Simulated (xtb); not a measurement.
xtb input:

```bash
xtb mol.xyz --gfn 2 --ohess tight --chrg 1 --uhf 0
```
mol.xyz:
```
7

N      0.03236331     0.03456173    -0.63661668
H      0.96782361     0.03942389    -1.02053909
H     -0.48127659     0.85765508    -1.00041854
H     -0.46080354    -0.79710283    -1.00218577
Cl    -0.00981237     0.01373183     2.35183856
H      0.01473699    -0.03672123     0.94692165
H     -0.01133822    -0.03803559     0.33171565
```

Question: What final total energy does it print?

Answer: -9.56721 Eh (GFN2-xTB). The start rearranges during the optimisation to a hydrogen-bonded NH4+···ClH complex. The final structure has one small imaginary frequency (40i cm⁻¹), so it is not a confirmed minimum.
